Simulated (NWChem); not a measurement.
|  | SMILES | formula | geometry optimised at |
|---|---|---|---|
| A | N#C/C=N\[SiH3] | C2H4N2Si | PBE0/def2-SVP |
| B | C=CO[SiH3] | C2H6OSi | PBE0/def2-SVP |
| C | O=C[C@@H]1C=CO1 | C4H4O2 | PBE0/def2-SVP |
| D | O=C1CC=CO1 | C4H4O2 | PBE0/def2-SVP |

Problem. Rank by solvation free energy in water, lowest first, as NWChem gives it at PBE0/def2-SVP with SMD on gas-phase geometries. Flexible species stand in one conformer each, which need not be the lowest.

Solution. D (-4.7 kcal/mol), C (-4.1 kcal/mol), A (-0.9 kcal/mol), B (1.0 kcal/mol)
